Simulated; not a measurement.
H2AlBCl, SMILES `[BH2][Al-][Cl]` (charge -1, multiplicity 3).

Cartesian coordinates (Å):
```xyz
5

B     -0.8614     0.0946    -0.2233
Al     0.8717    -0.9638     0.1159
Cl     2.7540     0.0497     0.7587
H     -1.8687    -0.4765    -0.5713
H     -0.8956     1.2961    -0.0800
```
Charge -1, spin multiplicity 3.

Problem. Give the CASSCF energy and the corrected energy for frozen-core fic-MRCISD+Q@CASSCF(2e,2o)/aug-cc-pVTZ // PBE0-D3(BJ)/def2-TZVPD.

Solution. 
```yaml
CASSCF energy: -727.3381 Ha
corrected_energy: -727.7506 Ha
weight_of_the_reference: 0.871
```
